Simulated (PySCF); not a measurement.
PySCF input (M06-2X/def2-TZVPD):

```python
from pyscf import gto, scf, dft

mol = gto.M(
    atom='''
    Ge   -0.00117794   -0.00066181    0.04572453
    H    -0.00593603   -1.32670919   -0.75158690
    H     0.04363002    1.34788725   -0.71159804
    ''',
    basis='def2-tzvpd',
    charge=1,
    spin=1,
    verbose=4,
)

mf = dft.UKS(mol, xc='m062x').density_fit(auxbasis='def2-universal-jkfit')
mf.grids.level = 4
mf.conv_tol = 1e-9
mf.max_cycle = 100
mf.max_memory = 1500
mf.kernel()
if not mf.converged:
    mf = mf.newton()
    mf.kernel(mf.make_rdm1())
for _ in range(2):
    mo, _, stable, _ = mf.stability(return_status=True)
    if stable:
        break
    mf.kernel(mf.make_rdm1(mo, mf.mo_occ))
mf.analyze()
```

Output:

```
PySCF version 2.14.0

[INPUT] verbose = 4
[INPUT] num. atoms = 3
[INPUT] num. electrons = 33
[INPUT] charge = 1
[INPUT] spin (= nelec alpha-beta = 2S) = 1
[INPUT] symmetry False subgroup None
[INPUT] Mole.unit = angstrom
[INPUT] Symbol           X                Y                Z      unit          X                Y                Z       unit  Magmom
[INPUT]  1 Ge    -0.001177940000  -0.000661810000   0.045724530000 AA   -0.002225983991  -0.001250639646   0.086406838874 Bohr   0.0
[INPUT]  2 H     -0.005936030000  -1.326709190000  -0.751586900000 AA   -0.011217470967  -2.507117016044  -1.420293399811 Bohr   0.0
[INPUT]  3 H      0.043630020000   1.347887250000  -0.711598040000 AA    0.082448788609   2.547137749293  -1.344725406377 Bohr   0.0

nuclear repulsion = 22.0858565342692
number of shells = 28
number of NR pGTOs = 128
number of NR cGTOs = 72
basis = def2-tzvpd
ecp = {}

******** <class 'pyscf.df.df_jk.DFUKS'> ********
method = DFUKS
initial guess = minao
damping factor = 0
level_shift factor = 0
DIIS = <class 'pyscf.scf.diis.CDIIS'>
diis_start_cycle = 1
diis_space = 8
diis_damp = 0
SCF conv_tol = 1e-09
SCF conv_tol_grad = None
SCF max_cycles = 100
direct_scf = False
number electrons alpha = 17  beta = 16
XC library pyscf.dft.libxc version 7.1.2
    S. Lehtola, C. Steigemann, M. J. T. Oliveira, and M. A. L. Marques,  SoftwareX 7, 1–5 (2018)
XC functionals = m062x
    Y. Zhao and D. G. Truhlar,  Theor. Chem. Acc. 120, 215 (2008)
    Y. Zhao and D. G. Truhlar,  Theor. Chem. Acc. 120, 215 (2008)
radial grids:
    Treutler-Ahlrichs [JCP 102, 346 (1995); DOI:10.1063/1.469408] (M4) radial grids

becke partition: Becke, JCP 88, 2547 (1988); DOI:10.1063/1.454033
pruning grids: <function nwchem_prune>
grids dens level: 4
symmetrized grids: False
atomic radii adjust function: <function treutler_atomic_radii_adjust>
small_rho_cutoff = 0
Set gradient conv threshold to 3.16228e-05
tot grids = 61608
******** <class 'pyscf.df.df.DF'> ********
auxbasis = def2-universal-jkfit
init E= -2077.33197903282
  alpha nocc = 17  HOMO = -0.18900111138005  LUMO = -0.113182315325736
  beta  nocc = 16  HOMO = -0.372405542721411  LUMO = -0.189001111380051

WARN: HOMO -0.18900111138005 >= LUMO -0.189001111380051

cycle= 1 E= -2077.76985183702  delta_E= -0.438  |g|= 0.331  |ddm|= 1.01
[...]
  beta  nocc = 16  HOMO = -0.668582589940211  LUMO = -0.378704145243132
  HOMO = -0.572348940438  LUMO = -0.378704145243  gap/eV = 5.26934
Extra cycle  E= -2077.81680929835  delta_E= -3.64e-12  |g|= 5.04e-07  |ddm|= 3.02e-06
converged SCF energy = -2077.81680929835  <S^2> = 0.75252129  2S+1 = 2.0025197
uhf_internal: lowest eigs of H = [0.14895345 0.30394902 0.32790638]
<class 'pyscf.df.df_jk.DFUKS'> wavefunction is stable in the internal stability analysis
**** SCF Summaries ****
Total Energy =                       -2077.816809298346470
Nuclear Repulsion Energy =              22.085856534269215
One-electron Energy =                -2929.166356783502124
Two-electron Energy =                  829.263690950886371
Two-electron Coulomb Energy =          908.798021193695945
DFT Exchange-Correlation Energy =      -79.534330242809574
HOMO-LUMO gap [eV] =                     5.269343272800956
**** MO energy ****
                             alpha | beta                alpha | beta
MO #1   energy= -401.351790455205  | -401.349678375917  occ= 1 | 1
MO #2   energy= -50.8608142563116  | -50.8591250887257  occ= 1 | 1
MO #3   energy= -45.3859613200338  | -45.3851680974631  occ= 1 | 1
MO #4   energy= -45.384612499057   | -45.3809535984688  occ= 1 | 1
MO #5   energy= -45.3816533215944  | -45.3808670105448  occ= 1 | 1
MO #6   energy= -6.82560389474341  | -6.82165765126073  occ= 1 | 1
MO #7   energy= -4.99368155046078  | -4.9920408885171   occ= 1 | 1
MO #8   energy= -4.98717031345924  | -4.9794357119986   occ= 1 | 1
MO #9   energy= -4.97979702709786  | -4.97922879384118  occ= 1 | 1
MO #10  energy= -1.73052280032563  | -1.72820652853121  occ= 1 | 1
MO #11  energy= -1.72791320039371  | -1.72512174018586  occ= 1 | 1
MO #12  energy= -1.72274974637443  | -1.72224348494388  occ= 1 | 1
MO #13  energy= -1.71672689165297  | -1.71423195501263  occ= 1 | 1
MO #14  energy= -1.71488405272052  | -1.71234873928948  occ= 1 | 1
MO #15  energy= -0.883236572479899 | -0.846182028105322 occ= 1 | 1
MO #16  energy= -0.692137584209515 | -0.668582589940211 occ= 1 | 1
MO #17  energy= -0.572348940437617 | -0.378704145243132 occ= 1 | 0
MO #18  energy= -0.34381971586881  | -0.340793074954628 occ= 0 | 0
MO #19  energy= -0.181919693319996 | -0.182214201489395 occ= 0 | 0
MO #20  energy= -0.147967742910525 | -0.143028912359743 occ= 0 | 0
MO #21  energy= -0.12932105393414  | -0.140626183210983 occ= 0 | 0
MO #22  energy= -0.085050087141969 | -0.100378145411591 occ= 0 | 0
MO #23  energy= -0.0766399706993288 | -0.0959877775723471 occ= 0 | 0
MO #24  energy= -0.0743163550875084 | -0.0931496384934464 occ= 0 | 0
MO #25  energy= -0.0575211028873097 | -0.064907548922819 occ= 0 | 0
MO #26  energy= -0.0128644158297746 | -0.0234119787039724 occ= 0 | 0
MO #27  energy= -0.00395061537007724 | -0.00871622128471383 occ= 0 | 0
MO #28  energy= 0.0107868848940251 | 0.0325861757519741 occ= 0 | 0
MO #29  energy= 0.0496123556566621 | 0.0443522889214911 occ= 0 | 0
MO #30  energy= 0.0721142153235528 | 0.0592811574388685 occ= 0 | 0
MO #31  energy= 0.0834075261705873 | 0.0713878038907172 occ= 0 | 0
MO #32  energy= 0.0953967657030992 | 0.100518999518095  occ= 0 | 0
MO #33  energy= 0.118141970576338  | 0.111649658181832  occ= 0 | 0
MO #34  energy= 0.139589670071623  | 0.127386765753389  occ= 0 | 0
MO #35  energy= 0.149852733798211  | 0.128631067803596  occ= 0 | 0
MO #36  energy= 0.172804392509543  | 0.151970129844801  occ= 0 | 0
MO #37  energy= 0.180583997154419  | 0.167013809362122  occ= 0 | 0
MO #38  energy= 0.207891378356949  | 0.192405254824504  occ= 0 | 0
MO #39  energy= 0.228944310665335  | 0.210816201220827  occ= 0 | 0
MO #40  energy= 0.28312709933449   | 0.272953854311982  occ= 0 | 0
MO #41  energy= 0.339060228183895  | 0.33829496339967   occ= 0 | 0
MO #42  energy= 0.434750857907943  | 0.412552433641229  occ= 0 | 0
MO #43  energy= 0.462310541515316  | 0.448061112725415  occ= 0 | 0
MO #44  energy= 0.76047121034898   | 0.743528639965237  occ= 0 | 0
MO #45  energy= 0.763426847802627  | 0.746256293354572  occ= 0 | 0
MO #46  energy= 0.766668288278329  | 0.751971377165885  occ= 0 | 0
MO #47  energy= 0.770838899555324  | 0.758451512230309  occ= 0 | 0
MO #48  energy= 0.782273615303     | 0.779421396290487  occ= 0 | 0
MO #49  energy= 0.806962832333585  | 0.785367898709038  occ= 0 | 0
MO #50  energy= 0.807271592125884  | 0.800513136531681  occ= 0 | 0
MO #51  energy= 0.83025237216718   | 0.813859613505217  occ= 0 | 0
MO #52  energy= 0.832546913527819  | 0.835549606370249  occ= 0 | 0
MO #53  energy= 0.880527435707433  | 0.870890295454742  occ= 0 | 0
MO #54  energy= 0.925247263518738  | 0.918752345949546  occ= 0 | 0
MO #55  energy= 1.03494325336986   | 1.03269377847758   occ= 0 | 0
MO #56  energy= 1.4957296464012    | 1.50639380105728   occ= 0 | 0
MO #57  energy= 1.56938250020507   | 1.57006539885673   occ= 0 | 0
MO #58  energy= 1.62835185261738   | 1.63030039345912   occ= 0 | 0
MO #59  energy= 1.7539667936427    | 1.74683557708323   occ= 0 | 0
MO #60  energy= 2.06339766839789   | 2.09288457328765   occ= 0 | 0
MO #61  energy= 2.15812791703698   | 2.16421709741598   occ= 0 | 0
MO #62  energy= 2.29188381100951   | 2.307670994727     occ= 0 | 0
MO #63  energy= 2.46982869540103   | 2.43837695956311   occ= 0 | 0
MO #64  energy= 2.47284709237059   | 2.45710476478633   occ= 0 | 0
MO #65  energy= 2.48016525556667   | 2.46250582450156   occ= 0 | 0
MO #66  energy= 2.50056381211216   | 2.48671073886748   occ= 0 | 0
MO #67  energy= 2.62285615531969   | 2.62052888164609   occ= 0 | 0
MO #68  energy= 2.66071697664228   | 2.66648451808075   occ= 0 | 0
MO #69  energy= 3.50961825303444   | 3.51610271249442   occ= 0 | 0
MO #70  energy= 3.7594777618993    | 3.77431385316381   occ= 0 | 0
MO #71  energy= 4.07414746067912   | 4.08006249160367   occ= 0 | 0
MO #72  energy= 5.25897648108589   | 5.26916446489517   occ= 0 | 0

To work with the spin densities directly, `use mulliken_meta_spin()` only printing them here.

 ** Mulliken spin pop alpha/beta on meta-lowdin orthogonal AOs **
 ** Mulliken Spin Density (per AO)  **
spin_pop of  0 Ge 1s        0.00000
spin_pop of  0 Ge 2s        0.00000
spin_pop of  0 Ge 3s        0.00002
spin_pop of  0 Ge 4s        0.17056
spin_pop of  0 Ge 5s        0.00131
spin_pop of  0 Ge 6s        0.00025
spin_pop of  0 Ge 7s        0.00005
spin_pop of  0 Ge 2px      -0.00000
spin_pop of  0 Ge 2py       0.00000
spin_pop of  0 Ge 2pz       0.00000
spin_pop of  0 Ge 3px       0.00000
spin_pop of  0 Ge 3py      -0.00000
spin_pop of  0 Ge 3pz       0.00004
spin_pop of  0 Ge 4px       0.00043
spin_pop of  0 Ge 4py      -0.02299
spin_pop of  0 Ge 4pz       0.65885
spin_pop of  0 Ge 5px       0.00000
spin_pop of  0 Ge 5py       0.00206
spin_pop of  0 Ge 5pz       0.00468
spin_pop of  0 Ge 6px       0.00000
spin_pop of  0 Ge 6py       0.00016
spin_pop of  0 Ge 6pz       0.00029
spin_pop of  0 Ge 3dxy     -0.00000
spin_pop of  0 Ge 3dyz     -0.00007
spin_pop of  0 Ge 3dz^2     0.00000
spin_pop of  0 Ge 3dxz     -0.00000
spin_pop of  0 Ge 3dx2-y2    0.00008
```
